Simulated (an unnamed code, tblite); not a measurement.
Removing and adding an electron: Ti(OtBu)F3 (C₄H₉F₃OTi). Charge 0, multiplicity 1. Geometry: r2SCAN-D4/def2-SVP. The unnamed code, gas phase; energy differences of separate SCF runs; the oxidised species was run as a doublet alone; the reduced species was run as a doublet alone.

Cartesian coordinates in Å:
```
Ti 0.0396 2.1673 1.4194
O -0.3588 0.8449 0.3526
C -0.1046 -0.4010 -0.3148
C 0.1433 -1.4531 0.7635
C -1.3480 -0.7215 -1.1394
C 1.1232 -0.1997 -1.1994
H 0.3372 -2.4358 0.3063
H 1.0136 -1.1777 1.3796
H -0.7337 -1.5408 1.4226
H -2.2290 -0.8111 -0.4864
H -1.2141 -1.6707 -1.6810
H -1.5383 0.0770 -1.8722
H 1.9933 0.0931 -0.5909
H 0.9367 0.5929 -1.9400
H 1.3687 -1.1291 -1.7363
F -1.2466 3.3566 1.3968
F 1.5494 2.8763 0.8837
F 0.2682 1.5322 3.0359
```

The xTB rows come from tblite. HOMO above LUMO, or a gap near zero within one spin, warns that the state may not be the lowest or that an electron is smeared out.

Q: Estimate orbital energies and vertical ionisation energies and electron affinities at: GFN1-xTB; GFN2-xTB; PBE-D4/def2-SVP; PBE-D4/def2-TZVP; PBE0-D4/def2-SVP; PBE0-D4/def2-TZVP.

A: 
```
            level  −HOMO (eV)  vertical IE (eV)  −LUMO (eV)  vertical EA (eV)  HOMO–LUMO gap (eV)  IE − EA (eV)                                     remarks
         GFN1-xTB       13.28             15.97        9.96              6.59                3.32          9.38                                           –
         GFN2-xTB       11.82             14.63        7.87              4.37                3.95         10.26                                           –
  PBE-D4/def2-SVP        7.39                 –        2.77             -0.56                4.62             –                HOMO above zero (-1 doublet)
 PBE-D4/def2-TZVP        7.58             10.44        2.99                 –                4.59             –  gap within one spin near zero (+1 doublet)
 PBE0-D4/def2-SVP        9.02                 –        2.06             -0.16                6.96             –                HOMO above zero (-1 doublet)
PBE0-D4/def2-TZVP        9.09             10.86        2.07                 –                7.02             –                                           –
```

   A HOMO above zero means that the electron is unbound at that level or that self-interaction error raises the level; the energy of removing that electron tells which. Raw xTB energy differences between charge states are shifted by several eV; the methods need an empirical correction for them. Sets without diffuse functions give affinities that are too small. A negative affinity means that the extra electron isn't bound; its size then hangs on the basis.

Wall-clock times with 18 atoms in the input: PBE-D4/def2-SVP single point in the unnamed code (2 runs), 3.7 to 18 s each on 4 threads; PBE0-D4/def2-SVP single point in the unnamed code (2 runs), 5.5 to 24 s each on 4 threads; PBE-D4/def2-TZVP single point in the unnamed code (2 runs), 7 to 34 s each on 4 threads; PBE0-D4/def2-TZVP single point in the unnamed code (2 runs), 13 to 73 s each on 4 threads. They ran on Arm Neoverse V1. The hosts were shared, and the unnamed code was a development build.
